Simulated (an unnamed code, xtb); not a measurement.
**Isomers of CH4BClSi in order of energy**

10 gas-phase structures of CH4BClSi, found in a search over its isomers (lower ones may exist). Each was relaxed with GFN2-xTB; where two conformers were screened, the lower at r2SCAN-D4/def2-SVP is listed:

A. `B/C=[SiH]\Cl`, a singlet
B. `C=[BH-][SiH+]Cl`, a singlet
C. `B/C=[SiH]/Cl`, a singlet
D. `BC[Si]Cl`, a singlet
E. `[SiH2]=CBCl`, a singlet
F. `C=[Si+][BH2-]Cl`, a singlet
G. `B=C[SiH2]Cl`, a singlet
H. `CB[Si]Cl`, a singlet
I. `[SiH3]C=BCl`, a singlet
J. `[SiH]CBCl`, a singlet

Question: Make a reasoned guess at their ranking by r2SCAN-D4/def2-SVP single-point energy.

Answer: Calculated order at r2SCAN-D4/def2-SVP: E (0.0), G (12.1), I (16.1), C (17.7), D (19.0), A (21.3), J (45.4), B (62.8), H (92.1), F (185.6) kJ/mol. Less than 1 kcal/mol parts G and I; I and C; C and D; D and A, so the order within those pairs means little. CCSD(T)/def2-TZVP after further relaxation puts G lowest instead.

Energies above the lowest of each column, in kJ/mol; the last columns are at B3LYP/6-31G* geometries and were run for some of them only (a dash: not run or not comparable):

```csv
structure,GFN2-xTB,HF/STO-3G,r2SCAN-D4/def2-SVP,B3LYP/6-31G*,CCSD(T)/def2-TZVP
E,11.0,140.6,0.0,0.0,5.4
G,21.7,102.4,12.1,10.3,0.0
I,36.1,146.5,16.1,30.3,–
C,0.0,148.7,17.7,8.9,5.3
D,19.7,0.0,19.0,–,–
A,2.9,154.9,21.3,–,–
J,65.4,84.1,45.4,–,–
B,36.6,234.4,62.8,–,–
H,54.0,128.7,92.1,–,–
F,70.9,331.3,185.6,–,–
```

CCSD(T)/def2-TZVP puts G lowest of those it was run on; GFN2-xTB picks C, HF/STO-3G picks D, r2SCAN-D4/def2-SVP picks E, B3LYP/6-31G* picks E. CCSD(T)/def2-TZVP orders those it was run on as G (0.0), C (5.3), E (5.4) kJ/mol. Less than 1 kcal/mol parts C and E, so the order within that pair means little. Some further structures that were screened fall inside this span and aren't listed. Flexible structures stand in one conformer each, not always the lowest. Frequencies (B3LYP/6-31G*) were run for C, E, G alone.

Over these structures GFN2-xTB departs from r2SCAN-D4/def2-SVP by 27.6 kJ/mol on average once a common shift is removed. The r2SCAN-D4/def2-SVP energy: about 2.3 s on a shared host (unnamed code, xtb 6.7.1 (Pople sets with spherical d functions)).

Hardware used for the timed runs behind this: 2 threads of Intel Xeon at 2.5 GHz (Skylake/Cascade Lake). The machines were shared with other jobs. The unnamed code was a development build.
